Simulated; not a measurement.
C2H9AlSi can be A, `CC[SiH2][AlH2]`, or B, `[CH3][AlH][SiH2]C`.

Isolated molecules relaxed with PBE0-D4/def2-TZVP; ΔE leaves out vibrations. CBS: MP2 limit from def2 TZ/QZ plus the TZ coupled-cluster correction, frozen cores. Functionals use def2-TZVPP. B3LYP here is the variant with VWN-RPA as its local correlation; programs differ in this. Each species was taken in one conformer, which may not be the lowest.

**Question.** Which isomer does CCSD(T)/CBS put lower? Give the gap. (Estimate.)

**Answer.** The calculation gave: B, by 12.8 kcal/mol.

**Question.** Give E(B) − E(A) in kcal/mol with B3LYP-D4, MP2/def2-TZVPP, r2SCAN-D4, PBE0-D4, B2PLYP, B3LYP, CCSD/def2-TZVPP. (Estimate.)

**Answer.** Computed: B3LYP-D4 -12.8, MP2/def2-TZVPP -13.0, r2SCAN-D4 -14.0, PBE0-D4 -12.8, B2PLYP -13.4, B3LYP -13.7, CCSD/def2-TZVPP -12.3. None reverses the order clearly.

Largest T1 diagnostic: 0.011.

The D4 term adds +0.9 kcal/mol with B3LYP and +0.4 kcal/mol with PBE0; it sums over pairs of atoms, weighted by their polarisabilities, and B3LYP, whose exchange is more repulsive, gets the larger term. In def2-TZVPP, CCSD(T) changes the Hartree–Fock value by −1.0 kcal/mol (the triples alone add −0.1 kcal/mol) and MP2 changes it by −1.5 kcal/mol.

Wall-clock times of runs on species here (13 atoms): PBE0-D4/def2-TZVPP single point (2 runs), 3.2 to 3.4 s each; B3LYP-D4/def2-TZVPP single point (2 runs), 5.5 s each; PBE0-D4/def2-TZVP relaxation (2 runs), 14 to 33 s each; PBE0-D4/def2-TZVP vibrational analysis, 2.6 min. They ran on 4 threads of Arm Neoverse V1 (where recorded). Some hosts were shared, so the times are rough. The program was a development build.
